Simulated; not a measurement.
Two structures of CH₁₅FOSi₄, closed shell, reached by relaxing down either side of one saddle point (PBE0-D4/def2-TZVP). Energies are electronic, without zero-point energy. Program: an electronic-structure code. Basis: def2-TZVPP and def2-QZVPP. Cores are frozen in the correlated methods. Extrapolation: Hartree–Fock as exp(−7.88 √X), correlation as X^−2.97. First:

```
atom    x (Å)    y (Å)    z (Å)
 Si1  -0.7936  -0.1399  -0.3789
 Si2  -0.6185  -0.3120   1.9466
 Si3   1.1815  -1.0261  -1.2826
 Si4  -2.5098  -1.6168  -0.9717
  C5  -1.1758   1.6173  -0.9329
  H6   2.4413   1.7482   0.2482
  F7   2.0347   2.0067  -0.5729
  H8   2.2094   0.9230   2.1710
  O9   2.9816   1.1868   1.6552
 H10   0.3636   0.6705   2.5073
 H11  -1.9034  -0.0537   2.6517
 H12  -0.1324  -1.6655   2.3337
 H13   0.9762  -2.4828  -1.5258
 H14   2.3332  -0.9130  -0.3450
 H15   1.5362  -0.3793  -2.5714
 H16  -3.8267  -1.1408  -0.4626
 H17  -2.6055  -1.7498  -2.4522
 H18  -2.2437  -2.9639  -0.3966
 H19  -2.0847   1.9854  -0.4521
 H20  -1.3250   1.6429  -2.0147
 H21  -0.3409   2.2753  -0.6886
 H22   3.5026   0.3875   1.5345
```

Second:

```xyz
22
angstrom
Si -0.8810 -0.3924 -0.8124
Si 1.6910 0.5428 3.1301
Si 1.3929 -0.9186 -1.0095
Si -2.1546 -2.1955 -1.5896
C -1.3205 1.2237 -1.6561
H 0.8601 2.3790 0.9488
F 0.9554 2.9681 0.2163
H -1.2007 -0.2902 0.6567
O 0.5851 1.2223 2.0865
H 2.2907 -0.6750 2.5283
H 2.7156 1.5862 3.3458
H 1.0303 0.1786 4.4085
H 1.6900 -2.1626 -0.2471
H 2.2583 0.1768 -0.4986
H 1.7162 -1.1577 -2.4426
H -3.6107 -1.9250 -1.4373
H -1.8686 -2.4307 -3.0314
H -1.8178 -3.4314 -0.8326
H -2.3770 1.4608 -1.5134
H -1.1296 1.1495 -2.7292
H -0.7153 2.0393 -1.2538
H -0.1096 0.6518 1.7325
```

(1) Which bonds change from the first to the second?

(2) Give the saddle point's structure and its height above each. (Judge from chemistry; the value comes from the calculation.)

The search had been set up for a ligand exchange through a proton shuttle (forming Si1–F7, H6–O9, Si2–H8, breaking Si1–Si2, H6–F7, H8–O9); from that guess it ended on this step instead.

T1 diagnostic: at most 0.015.

Answers

(1) CH₁₂Si₄ ([CH3][Si]([SiH3])([SiH3])[SiH3]) + H₂O + HF → CH₁₀Si₃ ([CH3][SiH]([SiH3])[SiH3]) + SiH₄O ([OH][SiH3]) + HF; bonds formed: Si1–H8, Si2–O9; bonds broken: Si1–Si2, H8–O9.

(2) Computed: 2.332 eV above the first and 3.022 eV above the second (CCSD(T) at an estimated basis limit (MP2 extrapolated from triple and quadruple zeta, plus CCSD(T) − MP2 in triple zeta)).
Si1  (-0.326, 0.061, -0.418)
Si2  (-0.611, -0.331, 2.056)
Si3  (1.658, -0.745, -1.484)
Si4  (-2.085, -1.492, -0.582)
C5  (-0.931, 1.825, -0.659)
H6  (2.178, 1.256, 0.215)
F7  (2.283, 0.981, -1.205)
H8  (0.697, 0.406, 1.045)
O9  (1.868, 1.276, 1.187)
H10  (0.354, 0.000, 3.138)
H11  (-1.859, 0.441, 2.262)
H12  (-0.837, -1.796, 2.062)
H13  (0.991, -2.125, -1.609)
H14  (2.768, -1.206, -0.593)
H15  (1.822, -0.490, -2.941)
H16  (-3.214, -1.197, 0.342)
H17  (-2.576, -1.368, -1.983)
H18  (-1.588, -2.866, -0.335)
H19  (-1.788, 2.073, -0.031)
H20  (-1.225, 1.942, -1.706)
H21  (-0.122, 2.530, -0.464)
H22  (2.543, 0.823, 1.702)
(Å)

Labels in which every atom is bracketed show which atoms are joined, not bond orders.

For scale, one of the runs: CCSD(T)/def2-TZVPP, 471 basis functions, launched by `dft run in.yaml --threads 4 --pin off --events-out ev --progress --plain --max-ram 46080MiB --backend cuda --devices 0, --max-vram 37GiB`. Time: 32 s of wall clock on 4 CPU threads of an AMD EPYC 7R13 and a share of one NVIDIA H100; the host was shared. Peak host memory: 1.1 GiB.
